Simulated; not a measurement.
Relaxations of different proposals for one formula. C3H12Si2, drawn as CC[Si@H](C)[SiH3]. Multiplicity 1 throughout.

Atoms are numbered as in this geometry, which each start damages in one way:

```xyz
17

C     -1.2218     1.9139    -0.3434
C     -1.3074     0.4433     0.0439
Si     0.2413    -0.4837    -0.4630
C      0.0104    -2.3026    -0.1160
Si     1.9991     0.2605     0.6975
H     -0.3749     2.4051     0.1807
H     -2.1617     2.4280    -0.0520
H     -1.0870     2.0178    -1.4412
H     -1.4390     0.3524     1.1427
H     -2.1807    -0.0208    -0.4606
H      0.4823    -0.2914    -1.9005
H     -0.1721    -2.4516     0.9681
H      0.9241    -2.8549    -0.4170
H     -0.8581    -2.6812    -0.6930
H      2.2143     1.6846     0.4020
H      1.7377     0.0888     2.1341
H      3.1935    -0.5082     0.3179
```
Charge 0, spin multiplicity 1.

Level of theory: PBE/def2-TZVP, restricted.

```json
[
 {"": "A", "start": "bond C1-H7 stretched by 0.9 A", "first stationary point": "minimum", "final structure": "same bonds", "point group": "C1", "ΔE (kcal/mol)": "0.0"},
 {"": "B", "start": "positions of C2 and Si3 exchanged", "first stationary point": "minimum", "final structure": "C[SiH2][C@H](C)[SiH3]", "point group": "C1", "ΔE (kcal/mol)": "3.3"},
 {"": "C", "start": "H16 moved onto Si3", "first stationary point": "minimum", "final structure": "same bonds", "point group": "C1", "ΔE (kcal/mol)": "0.0"},
 {"": "D", "start": "bond Si3-H11 stretched by 0.5 A", "first stationary point": "minimum", "final structure": "same bonds", "point group": "C1", "ΔE (kcal/mol)": "0.0"},
 {"": "E", "start": "bond C2-H9 stretched by 0.9 A", "first stationary point": "minimum", "final structure": "same bonds", "point group": "C1", "ΔE (kcal/mol)": "0.0"},
 {"": "F", "start": "every atom displaced at random, sigma 0.10 A", "first stationary point": "minimum", "final structure": "same bonds", "point group": "C1", "ΔE (kcal/mol)": "0.0"},
 {"": "G", "start": "H13 moved onto Si5", "first stationary point": "very flat minimum", "final structure": "complex of C3H8Si + H4Si (closest contact H···H 2.8 Å), C=[SiH]CC.[SiH4]", "point group": "C1", "ΔE (kcal/mol)": "50.9"}
]
```

ΔE is the electronic energy of the final structure above the lowest one found. Bonds are judged by distance (1.2 times the sum of covalent radii, 1.32 for bridging hydrogen, 1.5 where pieces are held stiffly; atoms across a flat four-ring of two O, N, S or halogen bridges, and doubly bridged s-block atoms, are not joined). These are local relaxations, not a global search.
G: Distances between the pieces and their soft modes are only loosely converged.
